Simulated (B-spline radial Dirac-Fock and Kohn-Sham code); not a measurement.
# Energy-loss ionisation edge N3 of Ac

System: the Ac atom, 1s2 2s2 2p6 3s2 3p6 3d10 4s2 4p6 4d10 4f14 5s2 5p6 5d10 6s2 6p6 6d1 7s2. These are calculated numbers from an atomic code on a B-spline grid; the model is the first Born approximation with generalised oscillator strengths from a Dirac-Hartree-Slater potential (longitudinal and transverse terms; continuum final states only, so no white lines or fine structure). The edge is taken at 890.0 eV (tabulated value).

Partial cross sections σ(β, Δ) in barn, integrated over a window Δ above the edge and up to the collection semi-angle β, for parallel illumination:

```tsv
E₀ (kV)	β (mrad)	Δ = 25 eV	Δ = 50 eV	Δ = 100 eV	Δ = 200 eV	Δ = 300 eV
60	5	?	?	?	?	?
60	20	105	203	380	670	892
80	5	21.8	41.6	76.4	130	168
80	10	55.4	106	198	343	452
100	10	58.3	112	209	366	484
100	20	101	196	370	659	886
120	50	145	285	552	1030	1430
120	100	165	326	639	1240	1770
200	5	36.0	69.2	129	224	297
200	10	62.8	122	229	406	545
200	20	91.0	177	337	610	830
200	50	121	237	461	875	1230
300	10	64.5	125	236	423	571
300	20	86.6	169	324	591	809
```

Q: Give the row for 60 kV and 5 mrad.

A: 17.5 b for 25 eV, 33.4 b for 50 eV, 61.1 b for 100 eV, 103 b for 200 eV, 133 b for 300 eV.
